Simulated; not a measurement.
Program: an electronic-structure code.

Input:

```yaml
crystal:
  periodic: [false, false, false]
  atoms:
    - { symbol: Si, position_ang: [-0.033078, 0.31768, -0.429785] }
    - { symbol: F, position_ang: [0.486459, 0.133682, 1.092383] }
    - { symbol: H, position_ang: [1.185716, 0.670385, -1.205008] }
    - { symbol: "N", position_ang: [-1.142792, 1.580433, -0.71747] }
    - { symbol: H, position_ang: [-2.073909, 1.544991, -0.325435] }
    - { symbol: H, position_ang: [-0.825723, 2.528228, -0.863622] }
    - { symbol: "N", position_ang: [-0.856207, -1.145705, -0.755016] }
    - { symbol: H, position_ang: [-0.522108, -2.020723, -0.377354] }
    - { symbol: H, position_ang: [-1.350202, -1.268852, -1.626851] }
    - { symbol: H, position_ang: [0.785742, -2.883002, 2.255651] }
    - { symbol: H, position_ang: [0.731501, -2.157815, 2.093508] }
basis:
  gaussian: { orbitals: "6-31G*" }
hamiltonian:
  xc: pbe0
neb:
  order_check: false
  images: 8
  f_tol: 0.05
  max_iterations: 8
  climbing: false
  final_atoms:
    - { symbol: Si, position_ang: [0.22442806, -0.27960447, -0.6190215] }
    - { symbol: F, position_ang: [-0.86001082, -0.17440645, 2.50600041] }
    - { symbol: H, position_ang: [1.21079303, 0.20848772, -1.62950317] }
    - { symbol: "N", position_ang: [-0.65402549, 1.1253967, -0.17559028] }
    - { symbol: H, position_ang: [-1.23486738, 1.11037453, 0.65291072] }
    - { symbol: H, position_ang: [-0.27708667, 2.04211888, -0.36826727] }
    - { symbol: "N", position_ang: [-0.84974564, -1.53736219, -1.07330235] }
    - { symbol: H, position_ang: [-0.61477521, -2.50826895, -0.9287833] }
    - { symbol: H, position_ang: [-1.53808032, -1.40924365, -1.80115156] }
    - { symbol: H, position_ang: [1.02231402, -0.92321649, 0.49025155] }
  initial_path: idpp
```

Command:

```bash
$ dft run input.yaml --threads 1 --pin off --max-ram 2048MiB --backend cpu --events-out ev --progress --plain --runs-dir out
```

What happens when this is run?

The program refused the input.

```
Error: invalid value for `neb.final_atoms`: lists 10 atoms but crystal.atoms has 11 — the final endpoint must contain the same atoms in the same order
```

Cost: the PBE0/6-31G* path search behind this (11 atoms in its input) lasted 0.02 s of wall time on one thread of Arm Neoverse V2. The host was shared with other jobs. The program was a development build.
